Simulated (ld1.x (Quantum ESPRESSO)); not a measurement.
PBEsol TM dataset for Am, non-relativistic all-electron reference.

americium (Am), norm-conserving Troullier–Martins (Kleinman–Bylander form), made with ld1.x (Quantum ESPRESSO) 7.5 (PBEsol, non-relativistic). Core [Rn], reference 5f7 6d0 7s1 7p1. Waves: 7s (bound): rc 3.20 bohr; 7p (bound): rc 3.50 bohr; 5f (bound): rc 1.15 bohr; 6d (bound, empty): rc 3.15 bohr. Local part: the d channel. Core correction: a·sin(br)/r model core inside 1.05 bohr.

Q: Estimate the cutoffs (Ry, on a coarse ladder) from which the occupation-weighted sum of valence levels, in a spherical-Bessel basis at the reference potential, stays within 10 and 1 mRy of its value at 400 Ry.

A: 160 Ry and 180 Ry.

Q: What does a ghost test show?

A: Ghost states, extra bound levels that the all-electron valence spectrum of the same l lacks: s at -18.2 eV, p at -2.26 eV. A true bound ghost makes a file unfit for plane-wave use.

Q: Which valence shell sets the plane-wave cutoff?

A: 5f: its level needs 160 Ry to come within 1 mRy, against 12 Ry for 7p.

Its largest configuration-test error is -1527 meV (5f6 6d0 7s0 7p0), which is poor. 3 of 7 tests not solved or not reliable. Not counted: 5f6 6d0 7s2 7p0 (solver errors, printed error -461 eV).

Time and hardware: the calculation behind this took 9.8 s on one thread (processor not recorded).
